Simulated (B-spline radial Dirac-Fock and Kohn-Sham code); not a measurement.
Core and valence levels of Ra²⁺

System: Ra²⁺, [Xe] 4f14 5d10 6s2 6p6; nuclear rms radius 5.7211 fm (A = 226).

Method: Dirac-Fock energy differences between relaxed states, corrected for Breit and QED terms. Computed with an atomic code on a B-spline grid. Correlation and solid-state effects are left out. Energies are counted from the vacuum level.

All terms are in eV, carry their sign (relaxation lowers the binding energy) and add up to the binding energy; ⟨r⟩ is the mean radius of the orbital in the initial state.

```
subshell  −ε (Koopmans)  relaxation    Breit      QED  binding energy  ⟨r⟩ (bohr)
       K       104659.9     -100.05  -411.19  -218.72        103929.9       0.015
      L1        19404.1      -59.60   -49.73   -35.14         19259.6       0.060
      L2        18654.3      -65.12   -82.31    -2.01         18504.9       0.049
      L3        15575.1      -59.84   -45.43    -4.33         15465.5       0.059
      M1         4901.3      -33.13    -9.54    -8.25          4850.4       0.157
      M2         4562.6      -34.62   -16.26    -0.70          4511.0       0.148
      M3         3853.8      -31.71    -8.28    -1.13          3812.7       0.165
      M4         3313.1      -35.25    -7.07     0.61          3271.4       0.143
      M5         3167.3      -34.27    -4.59     0.24          3128.7       0.148
      N1         1255.0      -14.47    -2.04    -2.13          1236.3       0.343
      N2         1103.5      -14.57    -3.62    -0.12          1085.2       0.343
      N3          920.7      -13.02    -1.53    -0.24           905.9       0.377
      N4          676.4      -13.18    -1.03     0.19           662.4       0.377
      N5          642.1      -12.71    -0.45     0.10           629.1       0.387
      N6          320.9      -13.25     0.16     0.16           308.0       0.384
      N7          312.5      -13.00     0.41     0.13           300.0       0.390
      O1          284.0       -4.96    -0.35    -0.47           278.2       0.737
      O2          225.3       -4.71    -0.65     0.00           220.0       0.773
      O3          185.3       -4.07    -0.19    -0.02           181.0       0.850
      O4          96.69       -3.43    -0.04     0.06           93.27       0.979
      O5          90.83       -3.25     0.05     0.04           87.68       1.009
      P1          55.86       -0.79    -0.04    -0.08           54.94       1.705
      P2          38.18       -0.71    -0.08     0.01           37.39       1.908
      P3          31.75       -0.51    -0.01     0.00           31.22       2.132
```

For the deepest level, K (1s), the Breit terms make up -0.396 % of the binding energy, QED -0.210 % and orbital relaxation -0.096 %.

Spin-orbit splittings: 2p 3039.4 eV, 3p 698.4 eV, 3d 142.7 eV, 4p 179.3 eV, 4d 33.28 eV, 4f 7.95 eV, 5p 38.95 eV, 5d 5.59 eV.

Going to the tabulated ground configuration of the next ion removes an electron from P3 (6p3/2), computed at 31.22 eV. NIST lists 31 ± 1.6 eV as the ionisation energy of this species (theoretical), -0.22 eV from the computed value, within the stated uncertainty.
